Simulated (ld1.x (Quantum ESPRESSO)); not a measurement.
Pseudopotential generation for lawrencium: TM semilocal, PBEsol, scalar-relativistic.

Input for ld1.x (Quantum ESPRESSO) 7.5:

```
&input
   title='Lr', zed=103., rel=1, dft='PBESOL', iswitch=3,
   config='[Rn] 5f14 6d1 7s1.5 7p0.5',
   nld=3, rlderiv=3.50, eminld=-2.0, emaxld=5.0, deld=0.02
 /
 &inputp
   pseudotype=1, tm=.true., lloc=0,
   nlcc=.true., new_core_ps=.true., rcore=1.65,
   file_pseudopw='Lr.pp', file_wfcaegen='ae.wfc', file_wfcncgen='nc.wfc'
 /
3
7P  2  1   0.50   0.00  3.20  3.20  0.0
6D  3  2   1.00   0.00  2.35  2.35  0.0
7S  1  0   1.50   0.00  2.80  2.80  0.0
 &test
   configts(1)='6d1 7s1.5 7p0.5'
 /
```

Command:

```bash
ld1.x < Lr.in > Lr.out
```

Output (shortened: banner, matrices, multipoles, cross overlaps and the repeated all-electron block are left out):

```
Program LD1 v.7.5
     --------------------------- All-electron run ----------------------------

     Lr
     scalar relativistic calculation

     atomic number is103.00
     dft =PBESOL   lsd =0 sic =0 latt =0  beta=0.20 tr2=1.0E-14
     Exchange-correlation= PBESOL
                           (   1   4  10   8   0   0   0)
     mesh =1301 r(mesh) = 101.01520 a.u. xmin = -7.00 dx = 0.01250
     1 Ry =  13.60569312 eV, c = 137.03599908

     n l     nl                  e(Ry)          e(Ha)          e(eV)
     1 0     1S 1( 2.00)    -11341.0846     -5670.5423   -154303.3166
     2 0     2S 1( 2.00)     -2219.0455     -1109.5227    -30191.6516
     2 1     2P 1( 6.00)     -1751.0706      -875.5353    -23824.5291
     3 0     3S 1( 2.00)      -579.5834      -289.7917     -7885.6343
     3 1     3P 1( 6.00)      -453.1118      -226.5559     -6164.9007
     4 0     4S 1( 2.00)      -156.9776       -78.4888     -2135.7895
     4 1     4P 1( 6.00)      -115.9597       -57.9799     -1577.7125
     3 2     3D 1(10.00)      -363.6248      -181.8124     -4947.3674
     5 0     5S 1( 2.00)       -36.7959       -18.3979      -500.6335
     5 1     5P 1( 6.00)       -23.5257       -11.7629      -320.0840
     4 2     4D 1(10.00)       -81.8603       -40.9302     -1113.7667
     6 0     6S 1( 2.00)        -5.2925        -2.6463       -72.0087
     5 2     5D 1(10.00)       -11.6725        -5.8362      -158.8120
     4 3     4F 1(14.00)       -48.0393       -24.0196      -653.6078
     6 1     6P 1( 6.00)        -2.2600        -1.1300       -30.7491
     5 3     5F 1(14.00)        -0.9268        -0.4634       -12.6100
     6 2     6D 1( 1.00)        -0.1459        -0.0730        -1.9856
     7 0     7S 1( 1.50)        -0.4268        -0.2134        -5.8069
     7 1     7P 1( 0.50)        -0.1093        -0.0547        -1.4875

     final scf error:  7.0E-15 reached in  31 iterations

     Etot =  -75081.069105 Ry,  -37540.534552 Ha,-1021529.985584 eV

     Ekin =   94067.256845 Ry,   47033.628423 Ha, 1279850.229560 eV
     Encl = -195434.504257 Ry,  -97717.252128 Ha,-2659021.890559 eV
     Eh   =   27434.686093 Ry,   13717.343046 Ha,  373267.919904 eV
     Exc  =   -1148.507786 Ry,    -574.253893 Ha,  -15626.244489 eV

     normalization and overlap integrals

     s(1S/1S) =  1.000000  <r> =   0.0114  <r2> =    0.0002  r(max) =   0.0064
     s(2S/2S) =  1.000000  <r> =   0.0478  <r2> =    0.0027  r(max) =   0.0399
     s(2P/2P) =  1.000000  <r> =   0.0463  <r2> =    0.0026  r(max) =   0.0356
     s(3S/3S) =  1.000000  <r> =   0.1238  <r2> =    0.0176  r(max) =   0.1139
     s(3P/3P) =  1.000000  <r> =   0.1312  <r2> =    0.0200  r(max) =   0.1213
     s(4S/4S) =  1.000000  <r> =   0.2654  <r2> =    0.0795  r(max) =   0.2535
     s(4P/4P) =  1.000000  <r> =   0.2918  <r2> =    0.0966  r(max) =   0.2767
     s(3D/3D) =  1.000000  <r> =   0.1202  <r2> =    0.0169  r(max) =   0.0993
     s(5S/5S) =  1.000000  <r> =   0.5341  <r2> =    0.3190  r(max) =   0.5106
     s(5P/5P) =  1.000000  <r> =   0.6103  <r2> =    0.4181  r(max) =   0.5786
     s(4D/4D) =  1.000000  <r> =   0.3013  <r2> =    0.1043  r(max) =   0.2802
     s(6S/6S) =  1.000000  <r> =   1.1702  <r2> =    1.5313  r(max) =   1.0674
     s(5D/5D) =  1.000000  <r> =   0.7020  <r2> =    0.5596  r(max) =   0.6394
     s(4F/4F) =  1.000000  <r> =   0.2898  <r2> =    0.0973  r(max) =   0.2382
     s(6P/6P) =  1.000000  <r> =   1.5087  <r2> =    2.5723  r(max) =   1.3202
     s(5F/5F) =  1.000000  <r> =   0.9930  <r2> =    1.2065  r(max) =   0.7617
     s(6D/6D) =  1.000000  <r> =   3.1299  <r2> =   12.2635  r(max) =   2.0965
     s(7S/7S) =  1.000000  <r> =   3.4150  <r2> =   13.2558  r(max) =   2.8656
     s(7P/7P) =  1.000000  <r> =   5.5259  <r2> =   35.4062  r(max) =   4.4383

     ------------------------ End of All-electron run ------------------------

     --------------------- Generating NC pseudopotential ---------------------

      Generating local pot.: lloc=0, matching radius rcloc =   2.8000

      Computing core charge for nlcc:

       r > 1.65 : true rho core
      Core charge pseudized with two Bessel functions
      Integrated core pseudo-charge :  24.06

      Wfc   7P  rcut= 3.207  Using Troullier-Martins method

      Wfc   6D  rcut= 2.376  Using Troullier-Martins method

     ------------------- End of pseudopotential generation -------------------

     Computing logarithmic derivative in   3.47829
     Computing logarithmic derivative in   3.47829
     Computing the partial wave expansion
       no projector for channel:   0
     R is outside the sphere for l=    1 j= 0.00
     R is outside the sphere for l=    2 j= 0.00

     ---------------------- Testing the pseudopotential ----------------------

     Lr
     scalar relativistic calculation

     atomic number is103.00   valence charge is  3.00
     dft =PBESOL   lsd =0 sic =0 latt =0  beta=0.20 tr2=1.0E-14
     mesh =1301 r(mesh) = 101.01520 xmin = -7.00 dx = 0.01250

     n l     nl             e AE (Ry)        e PS (Ry)    De AE-PS (Ry)
     3 2     6D   1( 1.00)       -0.14594       -0.14594       -0.00000
     1 0     7S   1( 1.50)       -0.42680       -0.42680        0.00000
     2 1     7P   1( 0.50)       -0.10933       -0.10934        0.00001

     eps = 4.2E-15  iter = 13

     Etot =  -75081.069105 Ry,  -37540.534552 Ha,-1021529.985584 eV
     Etotps =   -44.765694 Ry,     -22.382847 Ha,    -609.068289 eV

     Ekin =       1.958167 Ry,       0.979084 Ha,      26.642224 eV
     Encl =      -4.473775 Ry,      -2.236888 Ha,     -60.868813 eV
     Ehrt =       2.240156 Ry,       1.120078 Ha,      30.478870 eV
     Ecxc =     -43.360160 Ry,     -21.680080 Ha,    -589.945030 eV
     (Ecc =     -41.862240 Ry,     -20.931120 Ha,    -569.564790 eV)
     Epseu=      -1.130081 Ry,      -0.565041 Ha,     -15.375540 eV

     ---------------------- End of pseudopotential test ----------------------
```

Generation and configuration tests took about 1.7 s on one core of a shared server CPU.
